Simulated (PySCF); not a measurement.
The group X on acetyl-X is varied. Gas-phase values, no solvent. One relaxed conformer stands for each flexible species; it need not be the lowest. Strings in code marks are SMILES.

These are PBE-D3(BJ)/def2-TZVP // B3LYP-D3(BJ)/def2-TZVP in PySCF values and carry that method's errors. All candidates: neutral, multiplicity 1. Excitations are Tamm–Dancoff values on a coarser integration grid. The basis has no diffuse functions, so Rydberg states are missing or too high.

```json
{
  "HOMO–LUMO gap": "3.50 eV",
  "T1 excitation (TDA)": "3.15 eV",
  "S1 excitation (TDA)": "3.75 eV"
}
```

**Question.** Say which member has these values.
A) `CC(=O)[SiH3]`
B) `[C-]#[N+]C(C)=O`
C) `CC(=O)C#N`
D) `CC(=O)C=S` (O–C–C–S torsion 180°)

**Answer.** C, `CC(=O)C#N`. The others give `CC(=O)C=S` (O–C–C–S torsion 180°): 1.25 eV, 0.97 eV, 1.48 eV; `[C-]#[N+]C(C)=O`: 3.95 eV, 3.59 eV, 4.20 eV; `CC(=O)[SiH3]`: 3.13 eV, 2.73 eV, 3.44 eV
